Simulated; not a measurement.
HF$_{2}$O (SMILES F[OH+]F), charge +1, singlet, at a GFN2-xTB geometry; WB97M-V/3-21G.

The input:
Input:
```yaml
crystal:
  periodic: [false, false, false]
  atoms:
    - {symbol: F, position_ang: [-0.02102198, 1.09099780, -0.29497178]}
    - {symbol: O, position_ang: [0.15918872, 0.00284033, 0.49466221]}
    - {symbol: F, position_ang: [-0.05000597, -1.09574117, -0.27308818]}
    - {symbol: H, position_ang: [-0.63425824, 0.01996772, 1.15524200]}
basis:
  gaussian:
    orbitals: 3-21G.json
hamiltonian:
  xc: {name: wB97M-V}
total_charge: 1
```
The basis file holds 3-21G in the JSON format of the Basis Set Exchange.

What the program printed (banner, timings and long lists left out):

```
Functional definition: wB97M-V
278 factors; integrals over basis functions are off by at most 3.9e-4 eV
93 factors; integrals over basis functions are off by at most 4.3e-6 eV
mean field evaluation 1: about -7432.4873 eV, gradient 4.8e1 eV
mean field evaluation 2: about -7431.1742 eV, gradient 6.4e1 eV
mean field evaluation 4: about -7436.4682 eV, gradient 2.1e0 eV
mean field evaluation 8: about -7436.4735 eV, gradient 6.6e-2 eV
mean field evaluation 16: about -7436.4736 eV, gradient 2.3e-5 eV
mean field -7436.47356301 eV, -273.2853628178 hartree, gradient 2.2e-5 eV, S^2 0.000000; 0 other end points of the search recorded, 0 dependent functions left out
reference -7436.47357203 eV, -273.2853631493 hartree; 13, 13 occupied and 16, 16 virtual orbitals, 278 factors
Total energy: -7436.47357203 eV, -273.2853631493 hartree
```
